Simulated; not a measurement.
Consider the formal hydrolysis of the In–O bond: `C[O][In]([SH])[Cl]` + H₂O → `[OH][In]([SH])[Cl]` + CH₃OH.

Computed with an electronic-structure code on PBE0-D4/def2-TZVP structures; ΔE is electronic, products minus reactants. CCSD(T)/CBS is the MP2 limit (def2-TZVPP, def2-QZVPP) plus CCSD(T) − MP2 in def2-TZVPP, frozen cores. This one scheme is used for every species. Functionals use def2-TZVPP. Elements past krypton have def2 core potentials. For In outer-core shells are correlated without core-valence functions, which leaves a few kJ/mol of doubt a bond. Each species was taken in one conformer, which may not be the lowest.

```csv
level,ΔE (kJ/mol)
PBE-D4,-4.9
PBE,-8.1
HF/def2-TZVPP,-11.0
MP2/def2-TZVPP,-2.1
CCSD/def2-TZVPP,-4.2
SCS-MP2/def2-QZVPP,-3.2
MP2/CBS(def2),-0.4
CCSD/CBS(def2),-2.5
```

Problem. What does CCSD(T)/CBS give? (Best estimate.)

Solution. The program gave: -1.0 kJ/mol. The listed levels differ from it by -3.9, -7.1, -10.0, -1.1, -3.2, -2.2, 0.6, -1.5 kJ/mol.

Largest T1 diagnostic among the species: 0.015.

In def2-TZVPP, CCSD(T) changes the Hartree–Fock value by +8.3 kJ/mol (the triples alone add +1.5 kJ/mol) and MP2 changes it by +8.9 kJ/mol. The D4 term adds +5.1 kJ/mol with B3LYP and +2.9 kJ/mol with PBE0; it sums over pairs of atoms, weighted by their polarisabilities, and B3LYP, whose exchange is more repulsive, gets the larger term.

CCSD(T)/CBS has its own doubt, a few kJ/mol and more with outer-core shells, so smaller differences from it don't rank the levels.

B3LYP here is the variant with VWN-RPA as its local correlation; programs differ in this.

Wall times of runs on species here (3 to 9 atoms): PBE-D4/def2-TZVPP single point (4 runs), 0.25 to 3.3 s each; PBE0-D4/def2-TZVP vibrational analysis (3 runs), 0.8 s to 2.9 min each. They ran on 2 to 4 threads of AMD EPYC 7R13 or Arm Neoverse V2 (where recorded). Some hosts were shared, and the program was a development build.
